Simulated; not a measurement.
Cartesian coordinates in Å:
```
Cl -1.5595 -1.0605 -2.2022
Sn -1.8211 -0.9671 0.1920
Cl 0.0054 -2.4139 0.8472
C 0.9962 0.7222 0.4278
N -0.2021 0.7600 0.0346
H 1.3360 -0.1577 0.9718
H 1.7016 1.5288 0.2269
H -0.4565 1.5882 -0.4982
```

Total charge 0; spin multiplicity 1. Sn: def2 effective core potential. The bonds changed during the relaxation, so this is another structure than the one it started from.

Task: List the B3LYP/def2-TZVPP orbital energies in eV (the Gaussian-basis code of the program). (An estimate is asked.)

Result: Computed: Occupied: -2761.29, -2761.18, -391.64, -279.74, -256.03, -255.91, -195.02, -194.93, -194.92, -194.91, -194.82, -194.80, -138.98, -93.87, -93.80, -93.72, -28.12, -28.06, -27.99, -27.98, -27.89, -26.69, -21.12, -20.73, -18.72, -15.63, -14.16, -12.42, -11.21, -9.86, -9.20, -8.42, -8.18, -7.93, -7.72, -6.87. Lowest empty: -2.41, -1.23, -0.52, 0.04, 0.27, 1.60, 2.75, 2.86.

B3LYP here is the variant with VWN-RPA as its local correlation; programs differ in this.
